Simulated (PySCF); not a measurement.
Compound: C7H9FO.
SMILES: `C=CC[C@]1(F)C=CCO1`

Method used: TDDFT PBE0/def2-SVPD, vertical, gas phase, core orbitals frozen in the response (PySCF). One conformer (not necessarily the lowest) at the GFN2-xTB geometry, without solvent, vibrations or thermal averaging. Torsions of this conformer, `[CH2:1]=[CH:2][CH2:3][C@:4]1([F:5])[CH:6]=[CH:7][CH2:8][O:9]1`: C1–C2–C3–C4 120°, C2–C3–C4–F5 61°.

| state | E (eV) | λ (nm) | f | \|μ\| (D) | main configurations (H = HOMO, L = LUMO) |
| --- | --- | --- | --- | --- | --- |
| S1 | 6.22 | 199.3 | 0.057 | 1.55 | H→L (93%) |
| S2 | 6.88 | 180.1 | 0.106 | 2.01 | H-1→L (53%), H-2→L (39%) |
| S3 | 7.08 | 175.0 | 0.101 | 1.94 | H→L+1 (42%), H-2→L (26%), H-1→L+1 (21%) |
| S4 | 7.34 | 169.0 | 0.018 | 0.80 | H→L+2 (79%), H→L+3 (11%) |
| S5 | 7.37 | 168.3 | 0.095 | 1.84 | H-1→L (32%), H→L+1 (28%), H-2→L (27%) |
| S6 | 7.57 | 163.8 | 0.030 | 1.03 | H-1→L+2 (49%), H→L+3 (44%) |

Triplets (Tamm–Dancoff): T1 4.39 eV, H-1→L (52%), H→L (23%), H-1→L+1 (12%); T2 4.45 eV, H→L+1 (62%), H-1→L (15%).

The lowest singlet comes at 199 nm (600 kJ/mol) in the vacuum ultraviolet; it is of moderate strength; its leading configuration is HOMO→LUMO (93%). The most intense listed level is S2 at 6.88 eV (180 nm, f = 0.106), 0.66 eV above S1. Löwdin shares by element: HOMO carbon 62% or more, oxygen 6% (atoms not listed hold the other 32%); LUMO carbon 66% or more (atoms not listed hold the other 34%). Weighted by f, the mean energy of these states is 7.02 eV. Of the 6 states listed, 6 reach f = 0.01 and none stays under 0.0005. The listed states span 1.35 eV, and the widest gap between neighbours is 0.66 eV (S1 to S2). The window holds the lowest 6 singlets.

The TDDFT PBE0/def2-SVPD run behind this (18 atoms in its input) took 41 s of wall time on one thread of AMD EPYC 9R45, with a peak memory of 1 GiB. The host was shared with other jobs.
